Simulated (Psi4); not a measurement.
C4H14AlN, singlet, at a GFN2-xTB geometry (such geometries of metal compounds can be far from the true shape), atoms displaced at random by about 0.08 Å a coordinate; TPSS/STO-3G, gradient in Psi4.

Here is a job for Psi4.
```
memory 2 GB

molecule {
0 1
Al    0.21628711    0.96475230    1.15249379
H     0.05425771   -0.24167008    2.26956738
H     1.51938789    1.35859727    0.63140948
C    -1.40732265    2.03462899    0.52379968
H    -1.03403671    3.00798629    0.37209828
H    -2.05094436    1.98802820    1.37534176
H    -2.13213106    1.85785802   -0.30687112
C     0.51105064    0.05268000   -1.73755044
N     0.14299237   -0.64223441   -0.30291599
C    -1.08231856   -1.44544528   -0.21826224
C     1.35585639   -1.41047902    0.01621615
H     0.59152467   -0.99494278   -2.38408632
H     1.29969395    0.62420390   -1.78990601
H    -0.44872886    0.60551273   -1.87091728
H    -1.13873548   -1.73512654    0.80803971
H    -1.01225900   -2.33379582   -0.92098930
H    -1.66182144   -0.84013515   -0.62112199
H     1.48294102   -2.31394777   -0.73901259
H     2.39607933   -0.80318664   -0.01785050
H     1.19442571   -1.90024923    0.93394437
symmetry c1
no_reorient
no_com
}

set {
  basis sto-3g
}

gradient('tpss')
print_variables()
```

Q: What does Psi4 print? Leave out banner, timings and long lists.

A: 
```
gradient() will perform analytic gradient computation.

   => Loading Basis Set <=

    Name: STO-3G
    Role: ORBITAL
    Keyword: BASIS

         ---------------------------------------------------------
                                   SCF
               by Justin Turney, Rob Parrish, Andy Simmonett
                          and Daniel G. A. Smith
                              RKS Reference
         ---------------------------------------------------------

  ==> Geometry <==

    Molecular point group: c1
    Full point group: C1

    Geometry (in Angstrom), charge = 0, multiplicity = 1:

       Center              X                  Y                   Z               Mass
    ------------   -----------------  -----------------  -----------------  -----------------
         AL           0.216287110000     0.964752300000     1.152493790000    26.981538530000
         H            0.054257710000    -0.241670080000     2.269567380000     1.007825032230
         H            1.519387890000     1.358597270000     0.631409480000     1.007825032230
         C           -1.407322650000     2.034628990000     0.523799680000    12.000000000000
         H           -1.034036710000     3.007986290000     0.372098280000     1.007825032230
         H           -2.050944360000     1.988028200000     1.375341760000     1.007825032230
         H           -2.132131060000     1.857858020000    -0.306871120000     1.007825032230
         C            0.511050640000     0.052680000000    -1.737550440000    12.000000000000
         N            0.142992370000    -0.642234410000    -0.302915990000    14.003074004430
         C           -1.082318560000    -1.445445280000    -0.218262240000    12.000000000000
         C            1.355856390000    -1.410479020000     0.016216150000    12.000000000000
         H            0.591524670000    -0.994942780000    -2.384086320000     1.007825032230
         H            1.299693950000     0.624203900000    -1.789906010000     1.007825032230
         H           -0.448728860000     0.605512730000    -1.870917280000     1.007825032230
         H           -1.138735480000    -1.735126540000     0.808039710000     1.007825032230
         H           -1.012259000000    -2.333795820000    -0.920989300000     1.007825032230
         H           -1.661821440000    -0.840135150000    -0.621121990000     1.007825032230
         H            1.482941020000    -2.313947770000    -0.739012590000     1.007825032230
[...]
  @DF-RKS Final Energy:  -452.48440680499237
    Total Energy =                       -452.4844068049923749
[...]

    1.0000   XC_MGGA_C_TPSS

   => LibXC Density Thresholds  <==

    XC_MGGA_C_TPSS:  1.00E-15
    XC_MGGA_X_TPSS:  1.00E-15

   => Molecular Quadrature <=

    Radial Scheme          =       TREUTLER
    Pruning Scheme         =           NONE
    Nuclear Scheme         =       TREUTLER

    Blocking Scheme        =         OCTREE
    BS radius alpha        =              1
    Pruning alpha          =              1
    Radial Points          =             75
    Spherical Points       =            302
    Total Points           =         418907
    Total Blocks           =           3096
    Max Points             =            256
    Max Functions          =             46
    Weights Tolerance      =       1.00E-15

  -Total Gradient:
     Atom            X                  Y                   Z
    ------   -----------------  -----------------  -----------------
       1        0.056617129416     0.065147269653     0.016829182956
       2       -0.004003180211    -0.044744585052     0.018867680377
       3       -0.021926795449    -0.015923718618    -0.003451690724
       4       -0.018978739770     0.052483118153    -0.002514930460
       5       -0.004720188721    -0.045026570892    -0.000832076282
       6        0.017832190475    -0.015808780958    -0.026798952176
       7       -0.020712344676     0.012909071739     0.001829268060
       8        0.178278592600     0.182746863073    -0.006740983184
       9       -0.084746076774    -0.099745747335     0.002854691092
      10       -0.140836810726     0.147291342872    -0.009289316970
      11       -0.077585862268     0.039355618163     0.061112946831
      12        0.002741956584    -0.071384561743    -0.015924273339
      13       -0.120642274010    -0.078888228925    -0.007637905980
      14       -0.010445603457    -0.000252390862     0.020790410634
      15        0.019463295219     0.006350406137    -0.027865855594
      16        0.002213381819    -0.004692816230    -0.016463464778
      17        0.168482168615    -0.132683907001     0.071688426422
      18        0.002435847856    -0.033896138017    -0.019904082636
      19        0.057754508027     0.022464926830    -0.006072574505
      20       -0.001250101887     0.014353568837    -0.050516912755

  Variable Map:
  ----------------------------------------------------------------------------
[...]
  Array Variable Map:
  ----------------------------------------------------------------------------
[...]
[...]
```
